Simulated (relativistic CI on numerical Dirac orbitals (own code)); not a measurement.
## One change at a time: Rg83+

Base calculation: Dirac-Coulomb-Breit CI, KLI orbitals optimised for each configuration, model QED, unscaled Slater integrals.

CI space (outside the closed core [Ne]): 3s²3p⁶3d¹⁰, 3s²3p⁶3d⁹4s, 3s²3p⁶3d⁹4p, 3s²3p⁶3d⁹4d, 3s²3p⁵3d¹⁰4s, 3s²3p⁶3d⁹4f, 3s²3p⁶3d⁸4s², 3s²3p⁵3d¹⁰4p, 3s²3p⁶3d⁸4s4p, 3s²3p⁶3d⁸4s4d, 3s²3p⁶3d⁹5s, 3s²3p⁶3d⁸4p², 3s²3p⁵3d¹⁰4d, 3s²3p⁵3d⁹4s², 3s²3p⁶3d⁹5p, 3s²3p⁵3d¹⁰4f, 3s²3p⁶3d⁸4p4d, 3s3p⁶3d¹⁰4s, 3s²3p⁶3d⁹5d, 3s²3p⁵3d⁹4s4p, 3s²3p⁶3d⁹5f, 3s²3p⁶3d⁹5g, 3s²3p⁶3d⁸4d², 3s²3p⁵3d⁹4s4d, 3s²3p⁵3d⁹4p², 3s²3p⁴3d¹⁰4s², 3s3p⁶3d¹⁰4p, 3s²3p⁶3d⁹6s, 3s3p⁶3d⁹4s², 3s²3p⁵3d¹⁰5s, 3s²3p⁶3d⁹6p, 3s²3p⁵3d⁹4p4d, 3s²3p⁶3d⁹6d, 3s²3p⁴3d¹⁰4s4p, 3s²3p⁵3d¹⁰5p, 3s3p⁶3d¹⁰4d. Levels of other configurations are missing.

Variants: (1) valence Slater integrals scaled by 0.9; (2) configuration mixing switched off. Shifts of the energy above 3s²3p⁶3d¹⁰ ¹S0, in eV, for the lowest level and the first level of each name with at least 55 % of one term (blank where a level changes its place among those of its configuration and J or its character, or is not in the variant):

```
            Level     Base   Δ(1)   Δ(2)
   3s²3p⁶3d¹⁰ ¹S0     0.00   0.00   0.00
  3s²3p⁶3d⁹4s ³D3  3890.56  -0.04  -1.32
  3s²3p⁶3d⁹4s ¹D2  3894.51  -0.39  -1.24
  3s²3p⁶3d⁹4s ³D1  4346.83  -0.08  -1.51
  3s²3p⁶3d⁹4s ³D2  4348.80  -0.34  -1.61
 3s²3p⁶3d⁹4p ³F°2  4547.50  +0.17  -1.74
3s²3p⁵3d¹⁰4s ³P°2  5009.84  +1.43  +9.49
 3s²3p⁶3d⁹4p ³F°4  5032.94  +0.06  -1.66
 3s²3p⁶3d⁹4p ³D°3  5042.34  -0.84  -1.83
  3s²3p⁶3d⁹4d ¹P1  5474.56  +0.71  -1.04
  3s²3p⁶3d⁹4d ³G5  5477.15  +0.33  -1.81
 3s²3p⁶3d⁹4p ³P°0  5484.79  +0.59  -1.65
  3s²3p⁶3d⁹4d ³D3  5485.06  -0.32  -1.65
  3s²3p⁶3d⁹4d ³F4  5488.27  -0.69  -1.87
```

At this charge energies of transitions that change n are usually good to better than 1 %, and those within a shell (Δn = 0) to a few per cent.

Ionisation energy from the two ground configurations alone: base 11994.6 eV.

LS names give the leading component of a level, which can be under half, so a name can repeat, a term be missing and a line seem to break the LS rules.

Time and hardware: 3 timed runs behind this needed 4.6 to 4.8 s of wall time each, on one thread (processor not recorded).
